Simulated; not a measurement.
Q: The mean radii <r> (bohr) of the occupied orbitals of an atom or ion are listed with their occupations. Method: Dirac Kohn-Sham, PBE, spin-unpolarised, spherical densities, point nucleus; computed with a radial shooting solver on a logarithmic mesh with Libxc functionals.

orbital  occ.      <r>
1s1/2       2  0.01157
2s1/2       2  0.04770
2p1/2       2  0.03802
2p3/2       4  0.04974
3s1/2       2   0.1250
3p1/2       2   0.1167
3p3/2       4   0.1376
3d3/2       4   0.1179
3d5/2       6   0.1238
4s1/2       2   0.2681
4p1/2       2   0.2649
4p3/2       4   0.3034
4d3/2       4   0.2957
4d5/2       6   0.3064
4f5/2       6   0.2860
4f7/2       8   0.2910
5s1/2       2   0.5199
5p1/2       2   0.5291
5p3/2       4   0.5896
5d3/2       3   0.6106

Name the element and its charge. Open shells, if any, fill j = l - 1/2 first.

A: Z = 102, nobelium, charge +31: No31+ in [Xe] 4f14 5d3. The 1s radius gives Z: for a bare nucleus <r> = (2 gamma + 1)/(2Z) with gamma = sqrt(1 - (Z/c)^2), 0.01145 bohr for Z = 102, and screening makes it slightly larger (0.01157 here). The occupations add up to 71, and the charge is Z minus that.

The run behind this took 0.18 s of wall time on one thread (processor not recorded).
